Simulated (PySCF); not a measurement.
Geometry:
| atom | x (Å) | y (Å) | z (Å) |
| --- | --- | --- | --- |
| W1 | 0.005 | -0.004 | -0.064 |
| C2 | -0.019 | -0.014 | 2.144 |
| N3 | -0.035 | -0.018 | 3.312 |
| C4 | 0.024 | 0.005 | -2.081 |
| O5 | 0.035 | 0.010 | -3.241 |
| C6 | 2.061 | -0.001 | 0.002 |
| O7 | 3.211 | 0.002 | 0.030 |
| C8 | -2.053 | -0.007 | -0.040 |
| O9 | -3.203 | -0.010 | -0.039 |
| C10 | -0.002 | 2.053 | -0.003 |
| O11 | -0.008 | 3.203 | 0.025 |
| C12 | 0.006 | -2.061 | -0.020 |
| O13 | 0.007 | -3.211 | -0.001 |

Total charge -1.

Geometry: PBE0-D3(BJ)/def2-SVP; GIAO absolute shieldings from PySCF 2.14.0 with density-fitted response routines, gas phase, scalar relativity only through the core potential, averaged over equivalent atoms.

At B3LYP/pcSseg-1 (def2-TZVP on W) (244 basis functions, 110 s wall time on 1 thread of an AMD EPYC, shared host):
```
        atoms  σ (ppm)
           C4    -41.9
C6/C8/C10/C12    -38.9
           C2     40.1
           N3    -95.7
O7/O9/O11/O13    -66.5
           O5    -64.1
```

Predict the values at PBE0/pcSseg-1 (def2-TZVP on W) on the same geometry.

Results:


```tsv
atoms	σ at PBE0/pcSseg-1 (def2-TZVP on W)	change
C4	-36.2	+5.7
C6/C8/C10/C12	-34.1	+4.8
C2	43.5	+3.4
N3	-93.5	+2.2
O7/O9/O11/O13	-65.6	+0.9
O5	-61.2	+2.9
```

The largest change is at C4 (carbon bonded to O, W). Cost: 244 basis functions, 3 min wall time on 1 thread of an AMD EPYC, shared host. The order of the carbon signals is the same at both levels.

W is described by an effective core potential, so it has no shielding of its own here; spin–orbit effects on the atoms bonded to it, which can be large, are absent, and the values of these neighbours are rough.
